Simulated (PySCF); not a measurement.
Highest harmonic wavenumber (cm⁻¹) of eight silicon and germanium compounds: PBE-D3(BJ) beside B3LYP-D3(BJ), computed with PySCF for isolated molecules in the bases named; differences from unrounded values. The eight are the first of their class met in an unordered collection, after screening for sound electronic states; none was chosen by its value. Each level has its own optimised geometry.

```json
[
 {"molecule": "C3H5FOSi, SMILES F[Si@H]1C=CCO1", "basis": "def2-SVP", "B3LYP-D3(BJ)": "3210", "PBE-D3(BJ)": "[?]", "difference": "[?]"},
 {"molecule": "C₃H₉FSi₂, SMILES F/C=C(/[SiH3])C[SiH3]", "basis": "def2-SVP", "B3LYP-D3(BJ)": "3199", "PBE-D3(BJ)": "[?]", "difference": "[?]"},
 {"molecule": "Si(H)(Br)(NH2)2 (BrH5N2Si), SMILES N[SiH](N)Br", "basis": "def2-SVP", "B3LYP-D3(BJ)": "3682", "PBE-D3(BJ)": "[?]", "difference": "[?]"},
 {"molecule": "C₃H₁₀ClNSi, SMILES CN[C@@H](C)[SiH2]Cl", "basis": "def2-SVP", "B3LYP-D3(BJ)": "3519", "PBE-D3(BJ)": "3443", "difference": "-76"},
 {"molecule": "Si(F)(OH)2(SeH) (FH3O2SeSi), SMILES F[Si](O)([SeH])O", "basis": "def2-SVP", "B3LYP-D3(BJ)": "3878", "PBE-D3(BJ)": "3768", "difference": "-111"},
 {"molecule": "CH₅ClFNOSi, SMILES [Si](F)(Cl)(N)OC", "basis": "def2-SVP", "B3LYP-D3(BJ)": "3675", "PBE-D3(BJ)": "3601", "difference": "-74"},
 {"molecule": "Si(Me)2(OH)2 (C₂H₈O₂Si), SMILES [Si](O)(C)(C)O", "basis": "def2-SVP", "B3LYP-D3(BJ)": "3886", "PBE-D3(BJ)": "3773", "difference": "-113"},
 {"molecule": "GeHFBr₂, SMILES [F][GeH]([Br])[Br]", "basis": "def2-SVP", "B3LYP-D3(BJ)": "2181", "PBE-D3(BJ)": "2117", "difference": "-64"}
]
```

Question: Some entries are withheld; supply them. (An estimate is asked for; the answer gives what the named calculation found.)

Answer: 
- Si(H)(Br)(NH2)2 (BrH5N2Si), SMILES N[SiH](N)Br, PBE-D3(BJ): 3602
- Si(H)(Br)(NH2)2 (BrH5N2Si), SMILES N[SiH](N)Br, difference: -80
- C3H5FOSi, SMILES F[Si@H]1C=CCO1, PBE-D3(BJ): 3151
- C3H5FOSi, SMILES F[Si@H]1C=CCO1, difference: -59
- C₃H₉FSi₂, SMILES F/C=C(/[SiH3])C[SiH3], PBE-D3(BJ): 3122
- C₃H₉FSi₂, SMILES F/C=C(/[SiH3])C[SiH3], difference: -77

PBE-D3(BJ) lies below B3LYP-D3(BJ) in 8 and above it in 0 of the eight; the mean signed difference is -82 and the largest -113 cm⁻¹.
